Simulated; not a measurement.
Series: Si29H36 with surface Si-H replaced by Si-OH. Gas-phase values, no solvent. Each species was relaxed from one start; no search for lower structures was made at this level.

Computed with PBE-D3(BJ)/def2-SVP. All candidates: neutral, multiplicity 1.

LUMO: -2.69 eV
HOMO: -5.70 eV
vertical ionisation energy (Delta-SCF): 7.18 eV

Task: Identify which member has these values.
A. Si29H35(OH)1 nanodot, groups spread as far apart as possible
B. Si29H34(OH)2 nanodot, groups spread as far apart as possible
C. Si29H32(OH)4 nanodot, groups spread as far apart as possible
D. Si29H30(OH)6 nanodot, groups spread as far apart as possible

Result: D, Si29H30(OH)6 nanodot, groups spread as far apart as possible. The others give Si29H32(OH)4 nanodot, groups spread as far apart as possible: -2.49 eV, -5.95 eV, 7.29 eV; Si29H34(OH)2 nanodot, groups spread as far apart as possible: -2.52 eV, -5.98 eV, 7.39 eV; Si29H35(OH)1 nanodot, groups spread as far apart as possible: -2.47 eV, -6.02 eV, 7.45 eV
